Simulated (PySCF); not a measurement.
From one molecule to another.

First species: NbCl5 (singlet state).
SMILES: `[Cl][Nb]([Cl])([Cl])([Cl])[Cl]`

Second species: Au(NCMe)Me, C₃H₆AuN (singlet state).
SMILES: `CC#[N]->[Au][CH3]`

Levels: CAM-B3LYP/def2-SVPD for dipole moment, HOMO energy, LUMO energy, HOMO–LUMO gap and static isotropic polarisability; TDDFT CAM-B3LYP/def2-SVPD for lowest singlet excitation; TDA CAM-B3LYP/def2-SVPD for lowest triplet excitation (Tamm–Dancoff). Geometries: PBE0-D3(BJ)/def2-SVP. Each structure is a single optimised conformer of the isolated species (atoms past krypton carry core potentials, spin–orbit coupling is left out); the electronic structure was computed with PySCF and density fitting.

```json
{"property": "dipole moment", "column X": "0.00 D", "column Y": "8.18 D"}
{"property": "HOMO energy", "column X": "-10.57 eV", "column Y": "-7.47 eV"}
{"property": "LUMO energy", "column X": "-3.53 eV", "column Y": "0.43 eV"}
{"property": "HOMO–LUMO gap", "column X": "7.04 eV", "column Y": "7.90 eV"}
{"property": "lowest singlet excitation", "column X": "3.53 eV", "column Y": "5.25 eV"}
{"property": "lowest triplet excitation (Tamm–Dancoff)", "column X": "3.18 eV", "column Y": "4.87 eV"}
{"property": "static isotropic polarisability", "column X": "119.4 au", "column Y": "81.8 au"}
```

Question: Which column belongs to which species?

Answer: Column X is the first species and column Y the second. The first has 6 atoms and 126 electrons, the second 11 and 110.

Question: How does each property change from the first species to the second?

Answer: dipole moment +8.18 D; HOMO energy +3.10 eV; LUMO energy +3.96 eV; HOMO–LUMO gap +0.86 eV; lowest singlet excitation +1.72 eV; lowest triplet excitation (Tamm–Dancoff) +1.69 eV; static isotropic polarisability -37.6 au.

On the first: The vertical singlet–triplet gap S1 − T1 is 0.35 eV (TDDFT singlet less Tamm–Dancoff triplet). No computed singlet falls in the visible range (750 to 380 nm, 1.65 to 3.26 eV); S1 lies 0.27 eV above its blue end. Atoms past krypton carry effective core potentials; spin–orbit coupling is left out.

On the second: A dipole of 8.18 D is allowed in C3v, and pure rotational transitions are dipole-allowed. The polarisability is 12.13 Å³ as a volume (1 au = 0.148185 Å³). Atoms past krypton carry effective core potentials; spin–orbit coupling is left out.

Of two timed runs behind this (TDDFT CAM-B3LYP/def2-SVPD; inputs of 6 to 11 atoms), the shorter took 41 s of wall time and the longer 60 s, on one thread (processor not recorded).
